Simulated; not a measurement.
Effect of the nuclear size on the bohrium ion Bh2+, [Rn] 5f14 6d4 7s1. Method: Dirac Kohn-Sham, exchange-only LDA, spin-unpolarised, spherical densities, finite nucleus; open shells fill j = l - 1/2 first; Fermi nuclear charge, rms radius 5.97 fm; computed with a radial shooting solver on a logarithmic mesh with Libxc functionals. The rms radius is varied about that value; shifts are against it.

[
 {"rms radius (fm)": "5.3401", "total energy shift (eV)": "-321", "density at nucleus (e/bohr^3)": "2.449e+07", "1s1/2 shift (meV)": "-117000", "2s1/2 shift (meV)": "-23500", "6s1/2 shift (meV)": "-101", "6p1/2 shift (meV)": "-9.62", "7s1/2 shift (meV)": "-13.0", "6d3/2 shift (meV)": "3.37", "7p1/2 (empty) shift (meV)": "-0.296"},
 {"rms radius (fm)": "5.3939", "total energy shift (eV)": "-294", "density at nucleus (e/bohr^3)": "2.429e+07", "1s1/2 shift (meV)": "-107000", "2s1/2 shift (meV)": "-21500", "6s1/2 shift (meV)": "-92.6", "6p1/2 shift (meV)": "-8.81", "7s1/2 shift (meV)": "-11.9", "6d3/2 shift (meV)": "3.09", "7p1/2 (empty) shift (meV)": "-0.271"},
 {"rms radius (fm)": "5.9733", "total energy shift (eV)": "0", "density at nucleus (e/bohr^3)": "2.234e+07", "1s1/2 shift (meV)": "0.000", "2s1/2 shift (meV)": "0.000", "6s1/2 shift (meV)": "0.000", "6p1/2 shift (meV)": "0.000", "7s1/2 shift (meV)": "0.000", "6d3/2 shift (meV)": "0.000", "7p1/2 (empty) shift (meV)": "0.000"},
 {"rms radius (fm)": "6.3078", "total energy shift (eV)": "172", "density at nucleus (e/bohr^3)": "2.136e+07", "1s1/2 shift (meV)": "62900", "2s1/2 shift (meV)": "12600", "6s1/2 shift (meV)": "54.2", "6p1/2 shift (meV)": "5.19", "7s1/2 shift (meV)": "6.94", "6d3/2 shift (meV)": "-1.81", "7p1/2 (empty) shift (meV)": "0.162"},
 {"rms radius (fm)": "6.6543", "total energy shift (eV)": "352", "density at nucleus (e/bohr^3)": "2.044e+07", "1s1/2 shift (meV)": "129000", "2s1/2 shift (meV)": "25700", "6s1/2 shift (meV)": "111", "6p1/2 shift (meV)": "10.6", "7s1/2 shift (meV)": "14.2", "6d3/2 shift (meV)": "-3.70", "7p1/2 (empty) shift (meV)": "0.335"}
]

Slopes of the eigenvalues against <r^2> in GHz/fm^2, as finite differences over the two radii next to the reference (eigenvalue slopes, not the field-shift constants of lines): 1s1/2 3850000, 2s1/2 771000, 6s1/2 3320, 6p1/2 317, 7s1/2 426, 6d3/2 -111, 7p1/2 (empty) 9.81.

Timing: 5 timed runs behind this took 0.24 s of wall time each, on one thread (processor not recorded).
